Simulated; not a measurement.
A set of 12 reactions (isomerisation), with CCSD(T)/CBS values in kJ/mol:

```
                                       reaction      ΔE
                      `C=C(Br)BC` → `CB/C=C/Br`     5.5
                            `BCC(B)O` → `BBCOC`    53.7
                     `OC1(F)BC1` → `B/C=C(/O)F`  -124.3
                    `NCOC[SiH3]` → `C[SiH2]NCO`  -154.3
                    `CN=C=[Se]` → `[SeH]C1=NC1`   158.9
`F[Si@H]1C[C@@H]1Cl` → `F[C@H]1[SiH2][C@@H]1Cl`   231.4
                    `O=CN[SiH3]` → `N=C[SiH2]O`     4.5
                            `COB(C)O` → `CCOBO`    32.5
                  `C/C=C(\F)CF` → `C/C=C/C(F)F`   -28.9
           `C=N[CH2][GeH3]` → `C[CH2][Ge][NH2]`  -140.0
          `[SiH3]OCS[SiH3]` → `O[SiH2]SC[SiH3]`   -93.2
                    `B[SiH2]OCC` → `B[SiH2]COC`   154.6
```

Program: an electronic-structure code. Geometries: PBE0-D4/def2-TZVP. ΔE: electronic, gas phase. CBS: MP2 limit from def2 TZ/QZ plus the TZ coupled-cluster correction, frozen cores. Double bonds are as drawn, so ΔE can hold a change between cis and trans. Functionals use def2-TZVPP. B3LYP here is the variant with VWN-RPA as its local correlation; programs differ in this. For Br, Ge, Se outer-core shells are correlated without core-valence functions, which leaves a few kJ/mol of doubt a bond. Scalar relativity is left out up to krypton. One conformer a species, not always the lowest.

Problem. Give the mean, mean absolute and largest difference (level minus CCSD(T)/CBS, kJ/mol) for: r2SCAN-D4, B3LYP-D4, ωB97X-V, ωB97M-V, B2PLYP, r2SCAN, PBE0, HF/def2-TZVPP, MP2/def2-TZVPP, CCSD/def2-TZVPP, MP2/def2-QZVPP, SCS-MP2/def2-QZVPP, MP2/CBS(def2), CCSD/CBS(def2). (An estimate is asked.)

Solution. Computed: 
```csv
level,mean,mean absolute,largest
r2SCAN-D4,1.1,6.9,19.5
B3LYP-D4,0.8,8.2,16.6
ωB97X-V,1.6,7.8,16.5
ωB97M-V,0.1,3.4,9.2
B2PLYP,1.4,6.5,16.7
r2SCAN,1.0,7.1,19.5
PBE0,0.0,7.2,18.6
HF/def2-TZVPP,4.5,11.8,23.3
MP2/def2-TZVPP,1.9,4.6,8.2
CCSD/def2-TZVPP,0.9,3.5,14.3
MP2/def2-QZVPP,1.6,4.7,10.7
SCS-MP2/def2-QZVPP,1.6,3.6,6.6
MP2/CBS(def2),1.3,5.5,11.7
CCSD/CBS(def2),0.3,1.2,2.9
```

The largest T1 diagnostic in the set is 0.015, for `O=CN[SiH3]` (customary mark 0.02).

CCSD(T)/CBS is a level of theory with its own doubt, and the functionals carry their triple-zeta basis error, so these figures describe this set and don't rank the functionals.

Wall times of runs on species here (7 to 14 atoms): PBE0-D4/def2-TZVPP single point (24 runs), 1.6 to 11 s each; r2SCAN-D4/def2-TZVPP single point (24 runs), 2.5 to 20 s each; B97M-V/def2-TZVPP single point (14 runs), 3.7 to 25 s each; wB97M-V/def2-TZVPP single point (24 runs), 5.5 to 37 s each; PBE0-D4/def2-TZVP relaxation (24 runs), 19 s to 2.1 min each; CCSD(T)/def2-TZVPP single point (24 runs), 35 s to 8.4 min each. They ran on 2 to 4 threads of various AMD EPYC, Arm Neoverse and Intel Xeon processors (where recorded). Some hosts were shared with other jobs. The program was a development build.
